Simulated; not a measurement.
The numbers below are computed, except where a source is named.
The bohrium anion Bh- inside a hard spherical wall (all orbitals vanish at R), configuration held at [Rn] 5f14 6d6 7s2 and not refilled when levels cross. Code: a radial shooting solver on a logarithmic mesh with Libxc functionals. Model: scalar-relativistic Kohn-Sham, LDA (Slater exchange, Perdew-Wang correlation), spin-polarised, spherical densities, finite nucleus; open shells are filled with parallel spins first (spin-orbit coupling, left out, can overturn this in heavy ions); Fermi nuclear charge, rms radius 5.97 fm (estimated from 0.836 A^(1/3) + 0.57 fm). Eigenvalues in eV for spin up, with the zero of energy where the potential of the charges vanishes at infinity; a dash marks a level that is unbound or too diffuse for the functional's potential to be trusted. A positive occupied level is held by the wall or, in an anion where self-interaction has pushed it up, behind a barrier. The pressure on the wall is -dE/dV.

| R (bohr) | E (hartree) | kinetic (hartree) | e(6p) | e(5f) | e(7s) | e(6d) | e(7p, empty) | e(7d, empty) | pressure (GPa) |
|---|---|---|---|---|---|---|---|---|---|
| 20 | -41460.3417 | 52854.769 | -38.401 | -30.144 | -2.802 | 0.326 | - | - | 0.00639 |
| 10 | -41460.3330 | 52854.733 | -36.857 | -28.638 | -1.554 | 1.726 | 3.623 | 6.751 | 0.0650 |
| 7 | -41460.2968 | 52854.923 | -35.459 | -27.210 | -0.505 | 2.938 | 5.734 | 12.438 | 1.70 |
| 6 | -41460.2344 | 52855.238 | -34.026 | -25.717 | 0.660 | 4.190 | 7.812 | 17.101 | 6.58 |
| 5 | -41460.0454 | 52856.103 | -31.158 | -22.665 | 3.310 | 6.783 | 12.290 | 25.969 | 30.1 |
| 4 | -41459.3902 | 52858.798 | -25.302 | -16.211 | 10.256 | 12.644 | 23.577 | 45.319 | 175 |
| 2.5 | -41451.1366 | 52891.413 | 3.415 | 16.132 | 68.624 | 49.488 | 108.27 | 160.44 | 6530 |
| 1.5 | -41362.2814 | 53210.793 | 165.60 | 145.43 | 446.71 | 263.96 | 565.15 | 682.13 | 303000 |

Time and hardware: 8 timed runs behind this took 0.25 to 0.48 s of wall time each (median 0.29 s), on one thread (processor not recorded).
